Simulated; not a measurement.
Results of a calculation; reference values are marked as such.
All-electron atom: Li+ in 1s1 2p1 (not the ground configuration). Level of theory: scalar-relativistic Kohn-Sham, SCAN, spin-unpolarised, spherical densities, finite nucleus; meta-GGA in the generalised Kohn-Sham scheme; Fermi nuclear charge, rms radius 2.444 fm (a radial shooting solver on a logarithmic mesh with Libxc functionals).

Normalised radial functions P(r) = r R(r), r in bohr:

```
   r/bohr * 1s, o 2p (the largest magnitude, 1.24, reaches the edge; | marks zero, & curves that meet)
  0.02757 o          *
  0.03367 o             *
  0.04113 o               *
  0.05023 o                  *
  0.06135 o                      *
  0.07494 o                          *
  0.09153 |o                             *
   0.1118 |o                                  *
   0.1365 |o                                       *
   0.1668 | o                                          *
   0.2037 | o                                               *
   0.2488 |  o                                                 *
   0.3039 |   o                                                  *
   0.3712 |     o                                                *
   0.4533 |       o                                            *
   0.5537 |         o                                     *
   0.6763 |            o                           *
    0.826 |               o                *
    1.009 |                  o    *
    1.222 |               *      o
    1.493 |        *               o
    1.824 |   *                      o
    2.228 | *                        o
    2.721 |*                       o
    3.323 *                   o
    4.059 *              o
    4.957 *        o
    6.055 *    o
    7.396 * o
    9.033 *o
```

1s: eigenvalue -86.535 eV, 0 radial nodes, <r> = 0.520 bohr, 90 % of the charge inside 0.929 bohr. 2p: eigenvalue -9.384 eV, 0 radial nodes, <r> = 2.52 bohr, 90 % of the charge inside 4.08 bohr.

Time and hardware: the calculation behind this needed 0.19 s of wall time on one thread (processor not recorded).
